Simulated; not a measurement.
Consider the redistribution: `[NH2][GeH]([OH])[SH]` + `[OH][Zn][SeH]` → `[OH][GeH]([SH])[SeH]` + `[NH2][Zn][OH]`.

Gas-phase electronic energies from the program, PBE0-D4/def2-TZVP geometries. CCSD(T)/CBS adds triple-zeta CCSD(T) − MP2 to the extrapolated MP2 energy (def2 sets, frozen cores). DFT in def2-TZVPP. B3LYP here is the variant with VWN-RPA as its local correlation; programs differ in this. HSE06 is defined as in plane-wave codes. For Ge, Se outer-core shells are correlated without core-valence functions, which leaves a few kJ/mol of doubt a bond. Scalar relativity is left out up to krypton. One conformer a species, not always the lowest.

```json
{"level": "PBE-D4", "ΔE (kJ/mol)": "39.0", "difference from CCSD(T)/CBS": "-14.0"}
{"level": "revPBE-D4", "ΔE (kJ/mol)": "39.4", "difference from CCSD(T)/CBS": "-13.6"}
{"level": "BLYP-D4", "ΔE (kJ/mol)": "37.6", "difference from CCSD(T)/CBS": "-15.4"}
{"level": "r2SCAN-D4", "ΔE (kJ/mol)": "46.1", "difference from CCSD(T)/CBS": "-6.9"}
{"level": "B97M-V", "ΔE (kJ/mol)": "47.7", "difference from CCSD(T)/CBS": "-5.3"}
{"level": "PBE0-D4", "ΔE (kJ/mol)": "48.5", "difference from CCSD(T)/CBS": "-4.5"}
{"level": "B3LYP-D4", "ΔE (kJ/mol)": "45.5", "difference from CCSD(T)/CBS": "-7.5"}
{"level": "r2SCANh-D4", "ΔE (kJ/mol)": "49.0", "difference from CCSD(T)/CBS": "-4.0"}
{"level": "r2SCAN0-D4", "ΔE (kJ/mol)": "53.3", "difference from CCSD(T)/CBS": "0.3"}
{"level": "HSE06-D4", "ΔE (kJ/mol)": "48.5", "difference from CCSD(T)/CBS": "-4.5"}
{"level": "BHLYP-D4", "ΔE (kJ/mol)": "55.6", "difference from CCSD(T)/CBS": "2.6"}
{"level": "CAM-B3LYP-D4", "ΔE (kJ/mol)": "49.1", "difference from CCSD(T)/CBS": "-3.9"}
{"level": "ωB97X-V", "ΔE (kJ/mol)": "50.7", "difference from CCSD(T)/CBS": "-2.3"}
{"level": "ωB97M-V", "ΔE (kJ/mol)": "51.0", "difference from CCSD(T)/CBS": "-2.0"}
{"level": "B2PLYP", "ΔE (kJ/mol)": "47.4", "difference from CCSD(T)/CBS": "-5.6"}
{"level": "PBE-QIDH", "ΔE (kJ/mol)": "51.9", "difference from CCSD(T)/CBS": "-1.1"}
{"level": "PBE", "ΔE (kJ/mol)": "40.8", "difference from CCSD(T)/CBS": "-12.2"}
{"level": "BLYP", "ΔE (kJ/mol)": "41.1", "difference from CCSD(T)/CBS": "-11.9"}
{"level": "r2SCAN", "ΔE (kJ/mol)": "46.4", "difference from CCSD(T)/CBS": "-6.6"}
{"level": "PBE0", "ΔE (kJ/mol)": "50.2", "difference from CCSD(T)/CBS": "-2.8"}
{"level": "B3LYP", "ΔE (kJ/mol)": "48.6", "difference from CCSD(T)/CBS": "-4.4"}
{"level": "r2SCANh", "ΔE (kJ/mol)": "49.4", "difference from CCSD(T)/CBS": "-3.6"}
{"level": "r2SCAN0", "ΔE (kJ/mol)": "53.8", "difference from CCSD(T)/CBS": "0.8"}
{"level": "HSE06", "ΔE (kJ/mol)": "50.2", "difference from CCSD(T)/CBS": "-2.8"}
{"level": "CAM-B3LYP", "ΔE (kJ/mol)": "51.0", "difference from CCSD(T)/CBS": "-2.0"}
{"level": "LC-ωPBE", "ΔE (kJ/mol)": "50.5", "difference from CCSD(T)/CBS": "-2.5"}
{"level": "RPA@PBE/def2-TZVPP", "ΔE (kJ/mol)": "41.4", "difference from CCSD(T)/CBS": "-11.6"}
{"level": "HF/def2-SVP", "ΔE (kJ/mol)": "83.9", "difference from CCSD(T)/CBS": "30.9"}
{"level": "MP2/def2-SVP", "ΔE (kJ/mol)": "61.6", "difference from CCSD(T)/CBS": "8.6"}
{"level": "CCSD/def2-SVP", "ΔE (kJ/mol)": "65.4", "difference from CCSD(T)/CBS": "12.4"}
{"level": "CCSD(T)/def2-SVP", "ΔE (kJ/mol)": "63.1", "difference from CCSD(T)/CBS": "10.1"}
{"level": "MP2/def2-TZVPP", "ΔE (kJ/mol)": "41.9", "difference from CCSD(T)/CBS": "-11.1"}
{"level": "SCS-MP2/def2-TZVPP", "ΔE (kJ/mol)": "45.1", "difference from CCSD(T)/CBS": "-7.9"}
{"level": "CCSD/def2-TZVPP", "ΔE (kJ/mol)": "51.1", "difference from CCSD(T)/CBS": "-1.9"}
{"level": "CCSD(T)/def2-TZVPP", "ΔE (kJ/mol)": "47.3", "difference from CCSD(T)/CBS": "-5.7"}
{"level": "HF/def2-QZVPP", "ΔE (kJ/mol)": "77.1", "difference from CCSD(T)/CBS": "24.1"}
{"level": "SCS-MP2/def2-QZVPP", "ΔE (kJ/mol)": "48.8", "difference from CCSD(T)/CBS": "-4.2"}
{"level": "HF/CBS(def2)", "ΔE (kJ/mol)": "77.2", "difference from CCSD(T)/CBS": "24.2"}
{"level": "MP2/CBS(def2)", "ΔE (kJ/mol)": "47.7", "difference from CCSD(T)/CBS": "-5.3"}
{"level": "CCSD/CBS(def2)", "ΔE (kJ/mol)": "56.8", "difference from CCSD(T)/CBS": "3.8"}
{"level": "CCSD(T)/CBS", "ΔE (kJ/mol)": "53.0", "difference from CCSD(T)/CBS": "0"}
```

Largest T1 diagnostic among the species: 0.017.

From BLYP to BHLYP (50 % exact exchange), in def2-TZVPP and without D4, ΔE moves by +18.3 kJ/mol. Leaving LDA and LC-ωPBE aside and taking each functional with its dispersion term where it has one, the values spread over 18.0 kJ/mol, from BLYP-D4 to BHLYP-D4. The D4 term adds −3.1 kJ/mol with B3LYP and −1.6 kJ/mol with PBE0; it sums over pairs of atoms, weighted by their polarisabilities, and B3LYP, whose exchange is more repulsive, gets the larger term.

Wall times of runs on species here (5 to 9 atoms): BLYP-D4/def2-TZVPP single point (4 runs), 1.8 to 3 s each on 2 to 4 threads; PBE0-D4/def2-TZVPP single point (4 runs), 2.3 to 4.4 s each on 2 to 4 threads; B3LYP-D4/def2-TZVPP single point (4 runs), 3 to 7 s each on 2 to 4 threads; CCSD(T)/def2-SVP single point (2 runs), 4.8 to 11 s each on 4 threads; wB97M-V/def2-TZVPP single point (4 runs), 8.5 to 16 s each on 2 to 4 threads; CCSD(T)/def2-TZVPP single point (2 runs), 2.1 to 3.7 min each on 4 threads. The processor was Arm Neoverse V1 (where recorded). Some hosts were shared, so the times are rough. The program was a development build.
